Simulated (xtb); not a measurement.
xtb input (GFN1-xTB):

```bash
xtb mol.xyz --gfn 1 --sp --chrg -1 --uhf 0
```
mol.xyz:
```
9

C      1.53788800    -0.00507245     0.00900371
C      0.06007826     0.06220676    -0.07739376
C     -0.99362372     0.71357322     0.32251957
C     -1.10452683    -0.84476233    -0.24609088
H      1.80518062    -0.92399338     0.55106033
H      2.00061200    -0.08763088    -0.98291102
H      1.97797608     0.85910783     0.52264672
H     -1.28372466     1.35963751     1.14481047
H     -1.49893834    -0.76279241    -1.28383829
```

End of the output:

```
         :::::::::::::::::::::::::::::::::::::::::::::::::::::
         ::                     SUMMARY                     ::
         :::::::::::::::::::::::::::::::::::::::::::::::::::::
         :: total energy             -11.154105191971 Eh    ::
         :: gradient norm              0.034563197780 Eh/a0 ::
         :: HOMO-LUMO gap              2.138564536039 eV    ::
         ::.................................................::
         :: SCC energy               -11.325114915469 Eh    ::
         :: -> electrostatic           0.137886022694 Eh    ::
         :: repulsion energy           0.173336279357 Eh    ::
         :: dispersion energy         -0.002326555858 Eh    ::
         :: halogen bond corr.         0.000000000000 Eh    ::
         :: add. restraining           0.000000000000 Eh    ::
         :: total charge              -1.000000000000 e     ::
         :::::::::::::::::::::::::::::::::::::::::::::::::::::

           -------------------------------------------------
          |                Property Printout                |
           -------------------------------------------------

    * Orbital Energies and Occupations

         #    Occupation            Energy/Eh            Energy/eV
      -------------------------------------------------------------
         1        2.0000           -0.4468903             -12.1605
         2        2.0000           -0.3877314             -10.5507
         3        2.0000           -0.3477040              -9.4615
         4        2.0000           -0.3392995              -9.2328
         5        2.0000           -0.3309620              -9.0059
         6        2.0000           -0.3174446              -8.6381
         7        2.0000           -0.2617657              -7.1230
         8        2.0000           -0.2269400              -6.1754
         9        2.0000           -0.1706833              -4.6445
        10        2.0000           -0.1500404              -4.0828
        11        2.0000           -0.0684570              -1.8628 (HOMO)
        12                          0.0101338               0.2758 (LUMO)
        13                          0.0444262               1.2089
        14                          0.1060478               2.8857
        15                          0.1130635               3.0766
        16                          0.1319608               3.5908
Note: The following floating-point exceptions are signalling: IEEE_DENORMAL
normal termination of xtb
        17                          0.1485909               4.0434
        18                          0.1978033               5.3825
        19                          0.3344099               9.0998
        20                          0.3908661              10.6360
        21                          0.4372204              11.8974
        22                          0.5058889              13.7659
       ...                                ...                  ...
        26                          1.0505931              28.5881
      -------------------------------------------------------------
                  HL-Gap            0.0785908 Eh            2.1386 eV
             Fermi-level           -0.0291616 Eh           -0.7935 eV

  Mulliken/CM5 charges         n(s)   n(p)   n(d)
     1C    -0.08866 -0.22942   1.001  3.088  0.000
     2C     0.03419  0.01699   1.060  2.906  0.000
     3C    -0.20800 -0.25997   1.056  3.152  0.000
     4C    -0.55306 -0.59999   1.314  3.239  0.000
     5H    -0.00523  0.04595   1.005  0.000  0.000
     6H    -0.01773  0.03304   1.018  0.000  0.000
     7H    -0.02450  0.02631   1.025  0.000  0.000
     8H    -0.05834 -0.00588   1.058  0.000  0.000
     9H    -0.07867 -0.02703   1.079  0.000  0.000

Wiberg/Mayer (AO) data.
largest (>0.10) Wiberg bond orders for each atom

 ---------------------------------------------------------------------------
     #   Z sym  total        # sym  WBO       # sym  WBO       # sym  WBO
 ---------------------------------------------------------------------------
     1   6 C    3.980 --     2 C    0.994     7 H    0.983     6 H    0.979
                             5 H    0.976
     2   6 C    3.931 --     3 C    1.895     4 C    1.012     1 C    0.994
     3   6 C    3.882 --     2 C    1.895     8 H    0.976     4 C    0.912
     4   6 C    3.040 --     9 H    1.026     2 C    1.012     3 C    0.912
     5   1 H    1.023 --     1 C    0.976
     6   1 H    1.024 --     1 C    0.979
     7   1 H    1.016 --     1 C    0.983
     8   1 H    1.019 --     3 C    0.976
     9   1 H    1.064 --     4 C    1.026
 ---------------------------------------------------------------------------

Topologies differ in total number of bonds
Writing topology from bond orders to xtbtopo.mol

 dipole moment from electron density (au)
     X       Y       Z
   1.9756   1.1787   0.0223  total (Debye):    5.848

           -------------------------------------------------
          | TOTAL ENERGY              -11.154105191971 Eh   |
          | GRADIENT NORM               0.034563197780 Eh/α |
          | HOMO-LUMO GAP               2.138564536039 eV   |
           -------------------------------------------------

------------------------------------------------------------------------
------------------------------------------------------------------------
 total:
 SCF:
```
